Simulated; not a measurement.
Basis sets compared for W(CtBu)(OH)3 (C₅H₁₂O₃W). Total charge 0; singlet. Geometry PBE-D4/def2-SVP. The program on 4 threads of Arm Neoverse N1 on a shared host; times are rough, and most runs start from earlier orbitals.

```csv
atom,x (Å),y (Å),z (Å)
C1,0.4428,0.1049,0.1927
C2,-0.9014,-0.1917,-0.3802
C3,-1.7073,1.1209,-0.5059
C4,-0.7109,-0.8253,-1.7778
C5,-1.6426,-1.1806,0.5480
O6,2.8504,1.3896,-0.6514
O7,2.6878,-1.3913,1.1245
O8,1.8448,1.4466,2.4242
W9,2.0573,0.4154,0.8234
H10,-1.8569,1.5933,0.4861
H11,-2.7076,0.9204,-0.9451
H12,-1.1807,1.8476,-1.1562
H13,-1.6961,-1.0593,-2.2342
H14,-0.1269,-1.7645,-1.7073
H15,-0.1681,-0.1345,-2.4532
H16,-1.7889,-0.7447,1.5570
H17,-1.0679,-2.1211,0.6624
H18,-2.6416,-1.4294,0.1309
H19,3.7588,1.7044,-0.4582
H20,3.5740,-1.4242,1.5432
H21,0.9808,1.7235,2.7770
```

In the def2 sets W takes a core potential; there is no spin–orbit coupling. The restricted singlet is unstable towards broken spin symmetry in Hartree–Fock (as tested in another run); at PBE-D4/def2-SVP, PBE-D4/def2-TZVP, PBE0-D4/def2-SVP, PBE0-D4/def2-TZVP this wasn't settled. No other spin state of charge 0 was run.

| level | functions | energy (Eh) | HOMO (eV) | LUMO (eV) | wall time |
| --- | --- | --- | --- | --- | --- |
| PBE-D4/def2-SVP | 204 | -489.8549 | -4.97 | -1.19 | 6 s |
| PBE0-D4/def2-SVP | 204 | -489.8129 | -6.22 | -0.45 | 9.5 s |

Problem. Estimate the rows for PBE-D4/def2-TZVP (with forces), PBE0-D4/def2-TZVP.

Solution. 
| level | functions | energy (Eh) | HOMO (eV) | LUMO (eV) | wall time |
| --- | --- | --- | --- | --- | --- |
| PBE-D4/def2-TZVP (with forces) | 360 | -490.3589 | -5.08 | -1.36 | 14 s |
| PBE0-D4/def2-TZVP | 360 | -490.3130 | -6.27 | -0.50 | 20 s |
